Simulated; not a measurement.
**Nudged elastic band run: CH$_{7}$BClN**

Input:

```yaml
crystal:
  periodic: [false, false, false]
  atoms:
    - { symbol: B, position_ang: [0.080703, -0.322067, 0.21171] }
    - { symbol: "N", position_ang: [0.067739, -0.151691, 1.612332] }
    - { symbol: H, position_ang: [-0.742864, -0.356296, 2.187392] }
    - { symbol: H, position_ang: [0.913678, 0.005914, 2.15315] }
    - { symbol: C, position_ang: [1.382596, -0.106561, -0.629163] }
    - { symbol: H, position_ang: [1.58695, -0.990247, -1.25761] }
    - { symbol: H, position_ang: [1.228913, 0.727487, -1.336782] }
    - { symbol: H, position_ang: [2.283634, 0.114303, -0.034206] }
    - { symbol: H, position_ang: [-0.975523, -0.609834, -0.306201] }
    - { symbol: Cl, position_ang: [-0.473546, 3.054636, 0.960176] }
    - { symbol: H, position_ang: [-0.298178, 1.796555, 1.274505] }
basis:
  gaussian: { orbitals: def2-SVP }
hamiltonian:
  xc: r2scan
  dispersion: d4
neb:
  order_check: false
  images: 5
  f_tol: 0.05
  max_iterations: 60
  spring: 0.5
  final_atoms:
    - { symbol: B, position_ang: [-0.00963053, 0.60240202, 0.09454104] }
    - { symbol: "N", position_ang: [-0.02929257, 0.13819023, 1.67106663] }
    - { symbol: H, position_ang: [-0.08387041, -0.87918999, 1.76924085] }
    - { symbol: H, position_ang: [0.81912656, 0.46584593, 2.1430437] }
    - { symbol: C, position_ang: [1.31052021, 0.00596668, -0.57795739] }
    - { symbol: H, position_ang: [1.32369533, -1.10004902, -0.58623845] }
    - { symbol: H, position_ang: [1.37291989, 0.32509657, -1.63071993] }
    - { symbol: H, position_ang: [2.23968988, 0.35359542, -0.08973346] }
    - { symbol: H, position_ang: [-1.0748332, 0.2145238, -0.35866412] }
    - { symbol: Cl, position_ang: [0.01426788, 2.47777083, 0.24818684] }
    - { symbol: H, position_ang: [-0.82849104, 0.55804653, 2.15253731] }
  initial_path:
    images:
      - { positions_ang: [[0.080703, -0.322067, 0.21171], [0.067739, -0.151691, 1.612332], [-0.742864, -0.356296, 2.187392], [0.913678, 0.005914, 2.15315], [1.382596, -0.106561, -0.629163], [1.58695, -0.990247, -1.25761], [1.228913, 0.727487, -1.336782], [2.283634, 0.114303, -0.034206], [-0.975523, -0.609834, -0.306201], [-0.473546, 3.054636, 0.960176], [-0.298178, 1.796555, 1.274505]] }
      - { positions_ang: [[0.05351053, -0.21399574, 0.14097893], [0.04276515, -0.09808043, 1.70805249], [-0.7912852, -0.32187505, 2.2674414], [0.89919974, 0.09568148, 2.24591123], [1.38417321, -0.07507972, -0.68471918], [1.62760685, -1.0140294, -1.15877424], [1.23868671, 0.64945124, -1.48303231], [2.24220107, 0.25015291, -0.0906129], [-0.99346827, -0.40376438, -0.40377671], [-0.4012645, 2.71598388, 0.8642104], [-0.24802329, 1.5777542, 1.42962388]] }
      - { positions_ang: [[0.02631806, -0.10592448, 0.07024787], [0.0177913, -0.04446986, 1.80377297], [-0.8397064, -0.2874541, 2.34749081], [0.88472149, 0.18544897, 2.33867245], [1.38575042, -0.04359843, -0.74027536], [1.66826369, -1.0378118, -1.05993848], [1.24846041, 0.57141548, -1.62928261], [2.20076813, 0.38600282, -0.14701979], [-1.01141353, -0.19769476, -0.50135241], [-0.328983, 2.37733177, 0.7682448], [-0.19786859, 1.3589534, 1.58474277]] }
      - { positions_ang: [[-0.00087441, 0.00214679, -0.0004832], [-0.00718254, 0.00914071, 1.89949346], [-0.88812759, -0.25303314, 2.42754021], [0.87024323, 0.27521645, 2.43143368], [1.38732764, -0.01211715, -0.79583154], [1.70892054, -1.0615942, -0.96110272], [1.25823412, 0.49337972, -1.77553292], [2.1593352, 0.52185272, -0.20342669], [-1.0293588, 0.00837486, -0.59892812], [-0.2567015, 2.03867965, 0.67227919], [-0.14771388, 1.1401526, 1.73986165]] }
      - { positions_ang: [[-0.00379312, 0.20223186, 0.03119155], [-0.01455255, 0.05215722, 1.82335118], [-0.62004187, -0.46175209, 2.20810709], [0.85320434, 0.33875961, 2.33530369], [1.36172516, -0.00608921, -0.72320682], [1.58051214, -1.07441247, -0.83614796], [1.29646271, 0.43728534, -1.72726192], [2.18612009, 0.46576695, -0.16552895], [-1.04451693, 0.07709117, -0.51884012], [-0.16637837, 2.18504338, 0.53091507], [-0.3746396, 0.94611724, 1.8774202]] }
      - { positions_ang: [[-0.00671182, 0.40231694, 0.06286629], [-0.02192256, 0.09517372, 1.7472089], [-0.35195614, -0.67047104, 1.98867397], [0.83616545, 0.40230277, 2.2391737], [1.33612268, -6.126e-05, -0.65058211], [1.45210373, -1.08723074, -0.71119321], [1.3346913, 0.38119096, -1.67899093], [2.21290499, 0.40968119, -0.1276312], [-1.05967506, 0.14580748, -0.43875212], [-0.07605524, 2.33140711, 0.38955096], [-0.60156532, 0.75208189, 2.01497876]] }
      - { positions_ang: [[-0.00963053, 0.60240202, 0.09454104], [-0.02929257, 0.13819023, 1.67106663], [-0.08387041, -0.87918999, 1.76924085], [0.81912656, 0.46584593, 2.1430437], [1.31052021, 0.00596668, -0.57795739], [1.32369533, -1.10004902, -0.58623845], [1.37291989, 0.32509657, -1.63071993], [2.23968988, 0.35359542, -0.08973346], [-1.0748332, 0.2145238, -0.35866412], [0.01426788, 2.47777083, 0.24818684], [-0.82849104, 0.55804653, 2.15253731]] }
```

Command:

```bash
$ dft run input.yaml --threads 4 --pin off --max-ram 5120MiB --backend cpu --events-out ev --progress --plain --runs-dir out
```

Output, in part (warnings, iteration lines, the closing report on the highest movable image, with atoms numbered from 0):

```
NEB end point (image 0): max|allowed force component| = 2.005e-2 eV/Å (the criterion of neb.relax_end_points is 1.000e-2)
NEB end point (image 6): max|allowed force component| = 4.337e-3 eV/Å (the criterion of neb.relax_end_points is 1.000e-2)
NEB iter   1: max|band force component| = 9.383e0 eV/Å  barrier→ = 2.8130 eV  barrier← = 3.4054 eV  Δτ_max = 0.1999 Å  (191 SCF iters)
NEB iter   2: max|band force component| = 3.189e0 eV/Å  barrier→ = 1.6674 eV  barrier← = 2.2598 eV  Δτ_max = 0.1970 Å  (162 SCF iters)
NEB iter   3: max|band force component| = 2.077e0 eV/Å  barrier→ = 0.5783 eV  barrier← = 1.1707 eV  Δτ_max = 0.2000 Å  (148 SCF iters)
NEB iter   4: max|band force component| = 1.083e0 eV/Å  barrier→ = 0.3676 eV  barrier← = 0.9600 eV  Δτ_max = 0.1214 Å  (155 SCF iters)
NEB iter   5: max|band force component| = 6.144e-1 eV/Å  barrier→ = 0.2943 eV  barrier← = 0.8868 eV  Δτ_max = 0.1172 Å  (145 SCF iters)
NEB iter   6: max|band force component| = 5.770e-1 eV/Å  barrier→ = 0.2820 eV  barrier← = 0.8744 eV  Δτ_max = 0.0947 Å  (140 SCF iters)
NEB iter   7: max|band force component| = 4.502e-1 eV/Å  barrier→ = 0.2238 eV  barrier← = 0.8162 eV  CI = image 2  Δτ_max = 0.1967 Å  (141 SCF iters)
NEB iter   8: max|band force component| = 6.632e-1 eV/Å  barrier→ = 0.2754 eV  barrier← = 0.8678 eV  CI = image 2  Δτ_max = 0.2000 Å  (139 SCF iters)
NEB iter   9: max|band force component| = 9.721e-1 eV/Å  barrier→ = 0.5220 eV  barrier← = 1.1144 eV  CI = image 2  Δτ_max = 0.0999 Å  (144 SCF iters)
NEB iter  10: max|band force component| = 5.635e-1 eV/Å  barrier→ = 0.4988 eV  barrier← = 1.0912 eV  CI = image 2  Δτ_max = 0.0860 Å  (143 SCF iters)
NEB iter  11: max|band force component| = 2.180e-1 eV/Å  barrier→ = 0.4830 eV  barrier← = 1.0754 eV  CI = image 2  Δτ_max = 0.0202 Å  (144 SCF iters)
NEB iter  12: max|band force component| = 9.893e-2 eV/Å  barrier→ = 0.4806 eV  barrier← = 1.0730 eV  CI = image 2  Δτ_max = 0.0212 Å  (140 SCF iters)
NEB iter  13: max|band force component| = 5.971e-2 eV/Å  barrier→ = 0.4799 eV  barrier← = 1.0724 eV  CI = image 2  Δτ_max = 0.0134 Å  (148 SCF iters)
NEB iter  14: max|band force component| = 1.579e-2 eV/Å  barrier→ = 0.4797 eV  barrier← = 1.0721 eV  CI = image 2  Δτ_max = 0.0000 Å  (273 SCF iters)
Total energy: -15831.99558978 eV, -581.8151066124 hartree
Atom 0 at    -0.003009     0.056780     0.162894 Å, force     0.009206    -0.000495    -0.010824 eV/Å
Atom 1 at     0.046467     0.047819     1.671093 Å, force    -0.006793     0.022032    -0.006848 eV/Å
Atom 2 at    -0.726612    -0.381995     2.174865 Å, force    -0.004015    -0.004562     0.003337 eV/Å
Atom 3 at     0.941645    -0.148174     2.117100 Å, force     0.006846     0.000225     0.000160 eV/Å
Atom 4 at     1.342185     0.014322    -0.624758 Å, force    -0.004537    -0.001253    -0.000588 eV/Å
Atom 5 at     1.611993    -1.048978    -0.780391 Å, force     0.000453     0.003328    -0.000553 eV/Å
Atom 6 at     1.250891     0.465075    -1.623527 Å, force     0.000435    -0.002628     0.002190 eV/Å
Atom 7 at     2.180725     0.497523    -0.098275 Å, force    -0.005881    -0.000960     0.002637 eV/Å
Atom 8 at    -1.076417    -0.207475    -0.313421 Å, force     0.001815     0.002634     0.004579 eV/Å
Atom 9 at    -0.369493     2.546327     0.601930 Å, force     0.002170    -0.001506    -0.004437 eV/Å
Atom 10 at    -0.144274     1.320976     1.547792 Å, force     0.000301    -0.016815     0.010346 eV/Å
Dipole moment:     0.248016    -0.873572     0.531284 e Å
```

It converged. Another band between the same ends (5 images) ends at a top of the same energy, where a vibrational analysis finds 1 clearly imaginary mode. The orbitals stay closed-shell, which can raise the energy where a bond breaks towards radicals; this wasn't checked here.

Final band (atoms are numbered from 1 in the order of the input):

```
image  path coordinate (Å)  energy (kJ/mol)  Cl10–H11 (Å)  B1–Cl10 (Å)  N2–H11 (Å)
    0                 0.00              0.0          1.31         3.50        2.01
    1                 0.73              4.4          1.32         3.18        1.89
    2                 1.46             46.3          1.56         2.55        1.29
    3                 2.07            -21.7          2.00         2.05        1.05
    4                 2.68            -49.3          2.49         1.89        1.02
    5                 3.29            -54.4          2.64         1.88        1.02
    6                 3.89            -57.2          2.83         1.88        1.02
```

Run time: 110 s on 4 threads of Arm Neoverse V1, with other jobs on the host, peak memory 0.16 GiB.
